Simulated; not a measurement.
Results of a calculation; reference values are marked as such.
Task: All-electron atom: Ra9+ in [Xe] 4f14 5d10 6s1. Code: a radial shooting solver on a logarithmic mesh with Libxc functionals. Model: Dirac Kohn-Sham, PBEsol, spin-unpolarised, spherical densities, finite nucleus; Fermi nuclear charge, rms radius 5.7211 fm. Some entries of the table are withheld. Estimate them.

orbital  occ.  eigenvalue (eV)  <r> (bohr)  <r^2> (bohr^2)
1s1/2       2        -103984.3     0.01457       0.0002966
2s1/2       2        -19187.59     0.06048        0.004401
2p1/2       2        -18494.94     0.04922             (1)
2p3/2       4        -15421.39     0.05890             (2)
3s1/2       2        -4845.635      0.1573         0.02846
3p1/2       2              (3)      0.1480         0.02566
3p3/2       4              (4)      0.1656         0.03186
3d3/2       4        -3310.642      0.1431             (5)
3d5/2       6        -3165.488      0.1484             (6)
4s1/2       2        -1275.003      0.3438          0.1336
4p1/2       2        -1133.231      0.3429          0.1340
4p3/2       4        -954.9277      0.3785          0.1628
4d3/2       4        -725.1499      0.3777          0.1645
4d5/2       6        -691.9986      0.3887          0.1740
4f5/2       6        -391.1212         (7)          0.1743
4f7/2       8        -382.8665         (8)          0.1792
5s1/2       2        -354.4895      0.7299          0.5955
5p1/2       2        -301.3974         (9)          0.6549
5p3/2       4        -261.6377        (10)          0.7946
5d3/2       4             (11)      0.9527           1.027
5d5/2       6             (12)      0.9790           1.084
6s1/2       1        -135.4823       1.500           2.495

Result: 
(1) 2p1/2 <r^2> (bohr^2): 0.003057
(2) 2p3/2 <r^2> (bohr^2): 0.004227
(3) 3p1/2 eigenvalue (eV): -4527.760
(4) 3p3/2 eigenvalue (eV): -3828.181
(5) 3d3/2 <r^2> (bohr^2): 0.02405
(6) 3d5/2 <r^2> (bohr^2): 0.02571
(7) 4f5/2 <r> (bohr): 0.3844
(8) 4f7/2 <r> (bohr): 0.3900
(9) 5p1/2 <r> (bohr): 0.7638
(10) 5p3/2 <r> (bohr): 0.8419
(11) 5d3/2 eigenvalue (eV): -183.4603
(12) 5d5/2 eigenvalue (eV): -177.5726

Time and hardware: the calculation behind this took 0.2 s of wall time on one thread (processor not recorded).
